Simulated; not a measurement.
Species: Rf13+. Configuration: [Rn] 5f5.

Method: Dirac Kohn-Sham, PBE, spin-unpolarised, spherical densities, finite nucleus; open shells fill j = l - 1/2 first; Fermi nuclear charge, rms radius 5.95 fm (estimated from 0.836 A^(1/3) + 0.57 fm); computed with a radial shooting solver on a logarithmic mesh with Libxc functionals.

Energy parts (Ry):
part                        energy
total                  -77320.3205
kinetic                102628.0855
electron-nucleus      -205200.2180
Hartree                 26439.9060
exchange-correlation    -1188.0939

Orbitals (lengths in bohr, moments of r in powers of bohr; r(90%) holds 90 % of the orbital's charge):
orbital  occ.  eigenvalue (Ry)      <r>      <r^2>  r(90%)
1s1/2       2        -11567.81  0.01125  0.0001814  0.0212
2s1/2       2        -2285.550  0.04626   0.002613  0.0741
2p1/2       2        -2218.632  0.03662   0.001736  0.0632
2p3/2       4        -1690.161  0.04864   0.002888  0.0792
3s1/2       2        -613.7184   0.1214    0.01705   0.180
3p1/2       2        -581.9821   0.1130    0.01506   0.172
3p3/2       4        -456.3826   0.1344    0.02105   0.202
3d3/2       4        -406.6197   0.1151    0.01555   0.179
3d5/2       6        -383.2964   0.1211    0.01710   0.187
4s1/2       2        -181.7035   0.2611    0.07716   0.374
4p1/2       2        -166.6526   0.2573    0.07560   0.373
4p3/2       4        -131.8810   0.2974     0.1005   0.429
4d3/2       4        -108.2620   0.2899    0.09681   0.428
4d5/2       6        -102.2390   0.3011     0.1042   0.444
4f5/2       6        -71.18265   0.2818    0.09196   0.431
4f7/2       8        -69.46573   0.2870    0.09527   0.438
5s1/2       2        -57.73141   0.5217     0.3043   0.733
5p1/2       2        -51.28023   0.5334     0.3194   0.755
5p3/2       4        -41.66936   0.6101     0.4172   0.862
5d3/2       4        -32.09871   0.6493     0.4763   0.932
5d5/2       6        -30.61821   0.6721     0.5100   0.964
6s1/2       2        -22.15003    1.016      1.144    1.41
6p1/2       2        -19.70185    1.069      1.269    1.49
5f5/2       5        -19.36151   0.7727     0.6846    1.14
5f7/2       0        -19.04668   0.7849     0.7060    1.16
6p3/2       4        -17.12753    1.207      1.614    1.68
6d3/2       0        -13.68519    1.355      2.041    1.90
6d5/2       0        -13.31095    1.392      2.156    1.95
7s1/2       0        -11.50978    1.795      3.559    2.46

The highest occupied level is 6p3/2 at -233.03 eV. The configuration is held as typed, so some empty levels lie below it. For comparison, the ionisation energy in NIST's Atomic Spectra Database is 275 eV (theoretical). In exact Kohn-Sham theory the highest level is minus the ionisation energy, but local and semilocal functionals leave it too shallow, through self-interaction and a potential that decays too fast; potentials with the right tail come closer. Summed over all electrons, <r^2> = 25.95 bohr^2, which gives a Langevin (diamagnetic) susceptibility term of -20.6 x 10^-6 cm^3/mol. The density falls to 0.001 e/bohr^3 at r = 2.40 bohr.

Beside tabulated values, note that spin-unpolarised runs miss the spin-polarisation part of the exchange energy of open shells.

Run time: the calculation behind this needed 0.18 s on one thread (processor not recorded).
